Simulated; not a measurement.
Energy difference R1 → P1, each structure at its B3LYP-D3(BJ)/def2-TZVP stationary point, reached from a drawn start; harmonic modes at that level show minima.
R1, ClH6NSi (SMILES N.[SiH3]Cl) (charge 0, multiplicity 1):
```xyz
9

Si     0.670     0.723     0.627
Cl     1.881     2.029     1.760
H      1.617     0.111    -0.319
H     -0.321     1.621     0.013
H      0.124    -0.200     1.636
N     -0.835    -0.901    -0.781
H     -0.815    -0.658    -1.766
H     -0.520    -1.861    -0.694
H     -1.801    -0.864    -0.474
```
P1, ClH6NSi (SMILES Cl.N[SiH3]) (charge 0, multiplicity 1, Z-matrix in Å and degrees):
```
N
H 1 1.0126
H 1 1.0126 2 108.70
Si 1 1.7541 2 116.64 3 -134.39
H 4 1.4765 1 106.88 2 -174.30
H 4 1.4765 5 111.48 1 -116.45
H 4 1.4840 5 108.99 6 -120.35
H 1 1.8013 2 102.90 3 108.60
Cl 8 1.3296 3 154.54 1 178.17
```

P less R. No zero-point or thermal terms. One arrangement of each flexible species, with no search for the lowest. No counterpoise correction.

Cores are frozen in the correlated methods.

Programs: an electronic-structure code with Gaussian orbitals. No computed number here is a measurement.

Total energies in hartree:

```json
[
 {"structure": "R1", "PBE/def2-TZVPPD": "-807.731440", "r2SCAN/def2-TZVPPD": "-808.057399", "CCSD(T)/aug-cc-pV(T+d)Z": "-807.130959"},
 {"structure": "P1", "PBE/def2-TZVPPD": "-807.714134", "r2SCAN/def2-TZVPPD": "-808.039653", "CCSD(T)/aug-cc-pV(T+d)Z": "-807.113917"}
]
```

Task: Work out the reaction energy at each level in kcal/mol (1 hartree = 627.50947 kcal/mol), and say how far PBE/def2-TZVPPD lies from CCSD(T)/aug-cc-pV(T+d)Z.

Result: 
- PBE/def2-TZVPPD: (-807.714134) − (-807.731440) = 0.017306 hartree = 10.86 kcal/mol
- r2SCAN/def2-TZVPPD: (-808.039653) − (-808.057399) = 0.017746 hartree = 11.14 kcal/mol
- CCSD(T)/aug-cc-pV(T+d)Z: (-807.113917) − (-807.130959) = 0.017042 hartree = 10.69 kcal/mol
PBE/def2-TZVPPD less CCSD(T)/aug-cc-pV(T+d)Z: 0.17 kcal/mol. CCSD(T)/aug-cc-pV(T+d)Z is the level counted from, the highest shown, and no exact or measured value.
